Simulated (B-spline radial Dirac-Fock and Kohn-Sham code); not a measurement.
## Compton profile of Fm

System: the free fermium atom in the configuration [Rn] 5f10 6d2 7s2 (an excited configuration).

Level of theory: the impulse approximation on Dirac-Fock densities; a radial B-spline solver. pz is in atomic units of momentum; subshell profiles are per electron, for a selection of subshells; open shells are spread over both j values by their weights.

```csv
pz,J total,J 3d3/2,J 5d5/2,J 6s1/2,J 7s1/2
0,13.54,0.0218,0.125,0.467,1.62
0.1,13.19,0.0218,0.125,0.461,1.45
0.2,12.34,0.0218,0.125,0.446,1.04
0.3,11.42,0.0218,0.125,0.421,0.620
0.4,10.67,0.0218,0.125,0.389,0.315
0.5,10.14,0.0218,0.125,0.352,0.149
0.6,9.739,0.0218,0.125,0.311,0.0806
0.8,9.037,0.0218,0.125,0.230,0.0581
1,8.316,0.0218,0.124,0.158,0.0547
1.2,7.619,0.0218,0.124,0.105,0.0412
1.4,7.016,0.0218,0.123,0.0698,0.0260
1.6,6.527,0.0218,0.121,0.0508,0.0147
1.8,6.138,0.0218,0.119,0.0425,0.00820
2,5.820,0.0218,0.115,0.0401,0.00514
2.5,5.163,0.0218,0.102,0.0390,0.00380
3,4.536,0.0218,0.0837,0.0316,0.00348
4,3.373,0.0218,0.0455,0.0118,0.00141
5,2.586,0.0218,0.0198,0.00526,0.000506
7,1.847,0.0217,0.00587,0.00418,0.000384
10,1.213,0.0209,0.00476,0.000902,8.33e-05
15,0.6151,0.0173,0.000890,0.000523,4.63e-05
20,0.3553,0.0121,0.000425,0.000140,1.25e-05
30,0.1460,0.00424,0.000265,5.75e-05,5.02e-06
40,0.07157,0.00128,8.49e-05,2.66e-05,2.33e-06
60,0.02395,0.000131,7.63e-06,2.44e-06,< 1e-6
100,0.005965,3.96e-06,< 1e-6,1.50e-06,< 1e-6
```

J(0) = 13.54. The 7s1/2 subshell gives the largest part, 24 %.

Mean momentum ⟨p⟩ by subshell (a.u.): 1s1/2 132, 2s1/2 46.8, 2p1/2 60.3, 2p3/2 45.6, 3s1/2 22.8, 3p1/2 27.1, 3p3/2 22.7, 3d3/2 27.3, 3d5/2 26.0, 4s1/2 12.3, 4p1/2 13.8, 4p3/2 12.1, 4d3/2 13.6, 4d5/2 13.1, 4f5/2 14.5, 4f7/2 14.3, 5s1/2 6.34, 5p1/2 6.85, 5p3/2 6.00, 5d3/2 6.18, 5d5/2 5.93, 5f5/2 5.04, 5f7/2 4.91, 6s1/2 2.72, 6p1/2 2.76, 6p3/2 2.24, 6d3/2 1.52, 6d5/2 1.41, 7s1/2 0.688.

Values without a named source are computed, but for edge energies of neutral atoms, which are taken from tables.
